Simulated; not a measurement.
Md+, configuration [Rn] 5f13 7s1.

All-electron calculation, scalar-relativistic Kohn-Sham, SCAN, spin-unpolarised, spherical densities, finite nucleus; meta-GGA in the generalised Kohn-Sham scheme; Fermi nuclear charge, rms radius 5.89 fm (estimated from 0.836 A^(1/3) + 0.57 fm). Program: a radial shooting solver on a logarithmic mesh with Libxc functionals.

Energy parts (hartree):
| part | energy |
|---|---|
| total | -35613.4123 |
| kinetic | 43760.6199 |
| electron-nucleus | -91871.1765 |
| Hartree | 13059.2864 |
| exchange-correlation | -562.1421 |

Orbitals (lengths in bohr, moments of r in powers of bohr; r(90%) holds 90 % of the orbital's charge):
| orbital | occ. | eigenvalue (hartree) | <1/r> | r(90%) |
|---|---|---|---|---|
| 1s | 2 | -5378.818 | 146.7 | 0.0221 |
| 2s | 2 | -1045.345 | 34.69 | 0.0777 |
| 2p | 6 | -836.1169 | 27.27 | 0.0779 |
| 3s | 2 | -272.3334 | 12.65 | 0.188 |
| 3p | 6 | -215.2945 | 10.61 | 0.202 |
| 3d | 10 | -172.6691 | 9.709 | 0.190 |
| 4s | 2 | -73.45872 | 5.539 | 0.392 |
| 4p | 6 | -54.85744 | 4.746 | 0.432 |
| 4d | 10 | -38.53524 | 4.275 | 0.457 |
| 4f | 14 | -22.18452 | 3.931 | 0.459 |
| 5s | 2 | -17.11981 | 2.561 | 0.784 |
| 5p | 6 | -11.16106 | 2.175 | 0.895 |
| 5d | 10 | -5.53423 | 1.833 | 1.06 |
| 6s | 2 | -2.51261 | 1.071 | 1.77 |
| 6p | 6 | -1.19867 | 0.8069 | 2.32 |
| 5f | 13 | -0.45903 | 1.248 | 1.75 |
| 7s | 1 | -0.35394 | 0.3634 | 5.03 |

The highest occupied level is 7s at -9.631 eV. For comparison, the ionisation energy in NIST's Atomic Spectra Database is 12.4 eV (semi-empirical). In exact Kohn-Sham theory the highest level is minus the ionisation energy, but local and semilocal functionals leave it too shallow, through self-interaction and a potential that decays too fast; potentials with the right tail come closer.

Beside tabulated values, note that spin-unpolarised runs miss the spin-polarisation part of the exchange energy of open shells, and scalar-relativistic runs lack spin-orbit coupling.

Empty levels of this run are not shown, since the potential may be unsettled where no density lies.

Timing: the run behind this took 0.6 s of wall time on one thread (processor not recorded).
